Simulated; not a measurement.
Reactions of C$_{2}$H$_{7}$Cl$_{2}$NSi$_{2}$, SMILES `C=C[SiH](Cl)N[SiH2]Cl`.

Computed with an electronic-structure code on PBE0-D4/def2-TZVP structures; ΔE is electronic, products minus reactants. CBS: MP2 limit from def2 TZ/QZ plus the TZ coupled-cluster correction, frozen cores. This one scheme is used for every species, atoms too. Open shells (•) are unrestricted, without spin–orbit coupling. Spin–orbit coupling would lower the free atoms: a little for C, Cl, Si. Bonds to Br, Ge are less sure, by a few kJ/mol each and by 10 to 20 or more in all where they break to atoms, as the def2 sets lack core-valence functions. Scalar relativity is left out up to krypton. One conformer a species, not always the lowest.

Question: Order these by ΔE at CCSD(T)/CBS, lowest first. (Best estimate.)
A. `C=C[SiH](Cl)N[SiH2]Cl` → `C=CN([SiH2]Cl)[SiH2]Cl`
B. `C=C[SiH](Cl)N[SiH2]Cl` + `[NH2][GeH3]` → `C=C[SiH](N)Cl` + `Cl[SiH2][NH][GeH3]`
C. `C=C[SiH](Cl)N[SiH2]Cl` + CH₄ → `C[SiH](Cl)N[SiH2]Cl` + `C=C`
D. `C=C[SiH](Cl)N[SiH2]Cl` → 2 C• + 2 Cl• + 7 H• + N• + 2 Si•
E. `C=C[SiH](Cl)N[SiH2]Cl` → `C=CN[SiH2]Cl` + `[SiH]Cl`
F. `C=C[SiH](Cl)N[SiH2]Cl` + `[SiH3][SiH2]Br` → `C=C[SiH](Cl)Br` + `[SiH3][SiH2]N[SiH2]Cl`

Answer: B (-10.5 kJ/mol), C (+4.8 kJ/mol), F (+15.4 kJ/mol), A (+61.5 kJ/mol), E (+316.7 kJ/mol), D (+5159.3 kJ/mol).

Largest T1 diagnostic: 0.013, for `[SiH]Cl`.

Wall-clock times of runs on species here: PBE0-D4/def2-TZVP vibrational analysis (11 runs), 1.7 s to 6.3 min each. They ran on 2 to 4 threads of various AMD EPYC and Arm Neoverse processors (where recorded), plus one NVIDIA H100 GPU for one of the runs. Some shared hosts and GPUs; development build.
